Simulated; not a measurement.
Reactions of C$_{2}$Br$_{2}$F$_{4}$, SMILES `FC(F)(Br)C(F)(F)Br`.

Gas-phase electronic energies from the program, PBE0-D4/def2-TZVP geometries. CCSD(T)/CBS is the MP2 limit (def2-TZVPP, def2-QZVPP) plus CCSD(T) − MP2 in def2-TZVPP, frozen cores. This one scheme is used for every species, atoms too. For atomizations the MP2-based limit and the directly extrapolated one differ by several kJ/mol either way, and by 10 to 25 for some Ge, Se and Sn compounds, so smaller differences from it don't rank the levels. Functionals use def2-TZVPP. B3LYP here is the variant with VWN-RPA as its local correlation; programs differ in this. Open shells (•) are unrestricted, without spin–orbit coupling. Spin–orbit coupling would lower the free atoms: a little for C, F; clearly for Br. Elements past krypton have def2 core potentials. Bonds to Br, I are less sure, by a few kJ/mol each and by 10 to 20 or more in all where they break to atoms, as the def2 sets lack core-valence functions. Scalar relativity is left out up to krypton. One conformer a species, not always the lowest.

| reaction | CCSD(T)/CBS(def2) (kJ/mol) |
| --- | --- |
| `FC(F)(Br)C(F)(F)Br` + H₂ → `FC(F)Br` + `FC(F)Br` | -67 |
| `FC(F)(Br)C(F)(F)Br` + H–F → `FC(F)(F)Br` + `FC(F)Br` | 2 |
| `FC(F)(Br)C(F)(F)Br` + H–F → `FC(F)(F)C(F)(F)Br` + HBr | -27 |
| `FC(F)(Br)C(F)(F)Br` + HI → `FC(F)(Br)I` + `FC(F)Br` | ? |
| `FC(F)(Br)C(F)(F)Br` → `FC(F)(Br)Br` + `F[C]F` | 244 |
| `FC(F)(Br)C(F)(F)Br` → 2 Br• + 2 C• + 4 F• | ? |
| `FC(F)(Br)C(F)(F)Br` + HBr → `FC(F)(Br)Br` + `FC(F)Br` | 31 |

Fill in the missing values. (Best estimate.)

The calculation gave: `FC(F)(Br)C(F)(F)Br` + HI → `FC(F)(Br)I` + `FC(F)Br`: +24.2 kJ/mol; `FC(F)(Br)C(F)(F)Br` → 2 Br• + 2 C• + 4 F•: +2857.3 kJ/mol.

Largest T1 diagnostic: 0.017, for `F[C]F`.

Wall times of runs on species here (2 to 8 atoms): PBE0-D4/def2-TZVPP single point (11 runs), 0.05 to 7 s each on 2 to 4 threads, plus one NVIDIA H100 GPU for one of the runs; PBE0-D4/def2-TZVP vibrational analysis (11 runs), 0.15 to 76 s each on 2 to 4 threads, plus one NVIDIA H100 GPU for 2 of the runs. They ran on various AMD EPYC, Arm Neoverse and Intel Xeon processors (where recorded). Some hosts and some GPUs were shared, and the program was a development build.
